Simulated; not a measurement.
Values are calculated unless marked as measured or tabulated.
The thallium ion Tl54+, configuration [Ar] 3d7 4p2 (not the ground configuration). Level of theory: scalar-relativistic Kohn-Sham, SCAN, spin-polarised, spherical densities, finite nucleus; open shells are filled with parallel spins first (spin-orbit coupling, left out, can overturn this in heavy ions); meta-GGA in the generalised Kohn-Sham scheme; Fermi nuclear charge, rms radius 5.4759 fm (a radial shooting solver on a logarithmic mesh with Libxc functionals).

Normalised radial functions P(r) = r R(r), r in bohr:

```
   r/bohr * 3s down, o 3d down (the largest magnitude, 2.66, reaches the edge; | marks zero, & curves that meet)
 0.001267                             o    *
 0.001598                             o     *
 0.002031                             o      *
 0.002582                             o       *
 0.003256                             o        *
  0.00414                             o        *
 0.005221                             o         *
 0.006637                             o         *
  0.00837                             o         *
  0.01064                             o        *
  0.01353                             |o    *
  0.01706                             |o *
  0.02169                          *  | o
  0.02735                     *       |  o
  0.03477               *             |    o
   0.0442             *               |        o
  0.05574              *              |            o
  0.07085                      *      |                 o
  0.08936                             |    *                 o
   0.1136                             |                  *      o
   0.1444                             |                         o*
   0.1821                             |                      o   *
   0.2315                             |               o  *
    0.292                             |       o *
   0.3712                             |  &
   0.4681                             |&
    0.595                             &
   0.7564                             &
    0.954                             &
```

3s down: eigenvalue -6687.5 eV, 2 radial nodes at r = 0.0193, 0.0816 bohr, <r> = 0.172 bohr, 90 % of the charge inside 0.251 bohr. 3d down: eigenvalue -5465.1 eV, 0 radial nodes, <r> = 0.154 bohr, 90 % of the charge inside 0.237 bohr.

Run time: the calculation behind this took 0.19 s of wall time on one thread (processor not recorded).
